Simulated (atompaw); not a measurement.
**How hard is this manganese PAW (atompaw) potential?**

manganese, PAW, made with atompaw 4.2.0.5 (LDA (PW92), scalar-relativistic). Core [Ne], reference 3s2 3p6 3d5 4s2 4p0. Waves: 3s (bound): rc 1.35 bohr; 4s (bound): rc 2.25 bohr; 3p (bound): rc 1.10 bohr; 4p (bound, empty): rc 1.45 bohr; 3d (bound): rc 2.25 bohr; 3d channel at 4.45 Ry: rc 2.25 bohr. Local part: bessel scheme, radius 2.15 bohr. Core correction: smooth core density matched at 1.45 bohr. Augmentation charge: gaussian compensation charge, radius 1.95 bohr; PAW radius 2.25 bohr; waves and projectors: custom polynom vanderbiltortho.

The pseudo-atom Hamiltonian at the reference potential is diagonalised in spherical Bessel functions j_l(qr) that vanish at 20 bohr, with q² up to the cutoff. All-electron valence levels (Ry): 3s -6.2773, 4s -0.3883, 3p -4.0049, 4p -0.1081, 3d -0.5152.

Problem. How do the lowest levels (Ry) of each channel move with the cutoff, and are there ghosts?

Solution.

| cutoff (Ry) | s #1 | s #2 | p #1 | p #2 | d #1 | f #1 | Σ f·Δε (mRy) |
| --- | --- | --- | --- | --- | --- | --- | --- |
| 8 | -4.6029 | -0.3856 | -1.1204 | -0.0188 | 0.0599 | 0.1112 | 23536.6 |
| 15 | -6.0953 | -0.3881 | -2.6697 | -0.0847 | -0.5036 | 0.1112 | 8433.2 |
| 25 | -6.2721 | -0.3883 | -3.6290 | -0.1062 | -0.5141 | 0.1112 | 2271.3 |
| 40 | -6.2766 | -0.3883 | -3.9667 | -0.1080 | -0.5151 | 0.1112 | 231.2 |
| 50 | -6.2771 | -0.3883 | -4.0002 | -0.1080 | -0.5151 | 0.1112 | 28.8 |
| 70 | -6.2773 | -0.3883 | -4.0037 | -0.1080 | -0.5151 | 0.1112 | 7.3 |
| 100 | -6.2773 | -0.3883 | -4.0047 | -0.1081 | -0.5152 | 0.1112 | 1.1 |
| 140 | -6.2773 | -0.3883 | -4.0049 | -0.1081 | -0.5152 | 0.1112 | 0.3 |
| 400 | -6.2773 | -0.3883 | -4.0049 | -0.1081 | -0.5152 | 0.1112 | 0.0 |

Result: no extra level below or beside the all-electron valence levels (s, p, d, f tested); 10 mRy is reached at 60 Ry and 1 mRy at 110 Ry.

The atompaw run behind this took 5.8 s (wall time) on one thread (processor not recorded).
